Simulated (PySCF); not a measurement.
**Do core-level shifts follow atomic charges?**

Compound: C3H10GeO2.
Structure used (PBE0-D3(BJ)/def2-SVP), in Å, numbered top down from 1:
```xyz
16
C3H10GeO2 angstrom
C     -2.537   -0.574   -0.362
C     -1.198    0.058   -0.686
O     -0.234   -0.134    0.318
C      0.306   -1.424    0.420
O      1.581   -1.338    0.922
Ge     2.566    0.087    0.428
H     -2.906   -0.214    0.611
H     -3.281   -0.318   -1.131
H     -2.470   -1.672   -0.316
H     -1.307    1.148   -0.789
H     -0.815   -0.326   -1.654
H     -0.292   -2.052    1.110
H      0.289   -1.899   -0.590
H      2.430    0.301   -1.093
H      2.173    1.346    1.212
H      3.989   -0.360    0.795
```

Binding energies: delta-SCF UKS SCAN, pcX-2 on the ionised atom, pcseg-1 elsewhere, spin-free X2C (PySCF 2.14.0). Charges: PBE0/pcSseg-1 ground-state density, for the ionised atom.

```tsv
atom	environment	C 1s (eV)	Mulliken (e)	IAO (e)	Hirshfeld (e)	ESP (e)
C1	methyl carbon	290.87	-0.318	-0.429	-0.121	-0.277
C2	sp3 carbon bound to oxygen	292.30	+0.005	-0.043	+0.008	+0.133
C4	sp3 carbon bearing two oxygens	293.46	+0.354	+0.154	+0.062	+0.271
```

Task: How well does each charge scheme correlate with the binding energies over these sites?

Result: Mulliken: r = 1.00, slope 3.8 eV per e; IAO: r = 0.99, slope 4.3 eV per e; Hirshfeld: r = 0.98, slope 13.5 eV per e; ESP: r = 0.98, slope 4.4 eV per e. On 3 points no scheme stands out.

Task: The point-charge model writes a binding energy as kq + V + constant, with V the potential of the other atoms' charges at the site. What does it give with the IAO charges?

Result: V = Σ 14.40 eV Å × q/r over all other atoms: +5.53 eV at C1, -0.70 eV at C2, -4.21 eV at C4. Fitting binding energy − V to q gives k = 21.0 eV per e and leaves an rms residual of 0.23 eV, against 0.13 eV for the fit on q alone. The model has no term for differences in relaxation between sites.

Geometry: PBE0-D3(BJ)/def2-SVP, one conformer, isolated molecule.

Time and hardware: of two timed runs behind this (inputs of 16 atoms), the shorter took 20 s of wall time and the longer 58 s, on one thread (processor not recorded). Among them: PBE0/pcSseg-1 NMR shielding, 20 s.
